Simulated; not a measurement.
`C=CCB(Cl)Cl` + silanol → `C=CCO[SiH3]` + `ClBCl`  (substitution at a C–B bond)

Isolated molecules relaxed with PBE0-D4/def2-TZVP; ΔE leaves out vibrations. CCSD(T)/CBS is the MP2 limit (def2-TZVPP, def2-QZVPP) plus CCSD(T) − MP2 in def2-TZVPP, frozen cores. This one scheme is used for every species. DFT in def2-TZVPP. HSE06 is defined as in plane-wave codes. Each species was taken in one conformer, which may not be the lowest.

| level | ΔE (eV) |
| --- | --- |
| HSE06-D4 | 1.00 |
| PBE-QIDH | 1.02 |

Task: What does CCSD(T)/CBS give? (Best estimate.)

Result: The calculation gave: +1.00 eV. The listed levels differ from it by 0.00, 0.02 eV.

Largest T1 diagnostic among the species: 0.012.

The D4 term adds +0.05 eV with B3LYP and +0.03 eV with PBE0; it sums over pairs of atoms, weighted by their polarisabilities, and B3LYP, whose exchange is more repulsive, gets the larger term. In def2-TZVPP, CCSD(T) changes the Hartree–Fock value by +0.17 eV (the triples alone add +0.02 eV) and MP2 changes it by +0.28 eV.

B3LYP here is the variant with VWN-RPA as its local correlation; programs differ in this.

CCSD(T)/CBS has its own doubt, a few kJ/mol and more with outer-core shells, so smaller differences from it don't rank the levels.

Wall-clock times of runs on species here (4 to 13 atoms): PBE0-D4/def2-TZVPP single point (4 runs), 1 to 3.7 s each; CCSD(T)/def2-TZVPP single point (4 runs), 3.9 s to 3.9 min each. They ran on 2 to 4 threads of AMD EPYC 7R13 or Arm Neoverse V2 (where recorded). Some hosts were shared, so the times are rough. The program was a development build.
